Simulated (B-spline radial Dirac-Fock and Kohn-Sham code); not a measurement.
# X-ray emission lines of Fm²⁺

System: Fm²⁺ in the configuration [Rn] 5f12, inside a Watson sphere of charge -2 and radius 2.4 Å (a model of the Madelung potential; inside it an electron's potential energy is raised by 12.0 eV).

Input of the calculation (task.json; shells as n, l, electrons):

```json
{"items": [{
  "Z": 100,
  "q": 2,
  "cfg": [[1, 0, 2], [2, 0, 2], [2, 1, 6], [3, 0, 2], [3, 1, 6], [3, 2, 10], [4, 0, 2], [4, 1, 6], [4, 2, 10], [4, 3, 14], [5, 0, 2], [5, 1, 6], [5, 2, 10], [5, 3, 12], [6, 0, 2], [6, 1, 6]],
  "A": 257,
  "rrms": 5.8852,
  "watson": [-2, 2.4],
  "do": ["binding"]
}]}
```

Run with: `python xray_run.py task.json out`

Method: relaxed Dirac-Fock hole states (ΔSCF) with Breit and QED corrections and a finite nucleus. Computed with a B-spline atomic structure program. A line energy is the difference of two single-hole energies; the list is a selection of electric-dipole transitions between resolved j subshells. Correlation and solid-state effects are left out.

| line | energy (eV) | wavelength (Å) |
| --- | --- | --- |
| Kβ2' | 140535.3 | 0.088223 |
| Kβ2'' | 140160.3 | 0.088459 |
| Kβ1 | 136504.4 | 0.090828 |
| Kβ3 | 135134.4 | 0.091749 |
| Kα1 | 121053.0 | 0.10242 |
| Kα2 | 115278.3 | 0.10755 |
| Lγ4 | 27306.3 | 0.45405 |
| Lγ6 | 26487.0 | 0.46809 |
| Lγ3 | 26200.3 | 0.47322 |
| Lγ2 | 25825.4 | 0.48009 |
| Lγ1 | 25569.8 | 0.48489 |
| Lγ5 | 24682.6 | 0.50231 |
| Lβ3 | 22169.4 | 0.55926 |
| Lβ1 | 21886.7 | 0.56648 |
| Lβ4 | 20799.4 | 0.59609 |
| Lβ5 | 20726.6 | 0.59819 |
| Lβ7 | 20409.4 | 0.60749 |
| Lβ2 | 19861.6 | 0.62424 |
| Lβ15 | 19795.0 | 0.62634 |
| Lη | 19426.4 | 0.63822 |
| Lβ6 | 18907.9 | 0.65573 |
| Lα1 | 16372.3 | 0.75728 |
| Lα2 | 16111.9 | 0.76952 |
| Lℓ | 13651.7 | 0.90820 |
| Mγ | 4410.3 | 2.8113 |
| Mζ1 | 3110.0 | 3.9866 |
| Mζ2 | 2995.4 | 4.1392 |
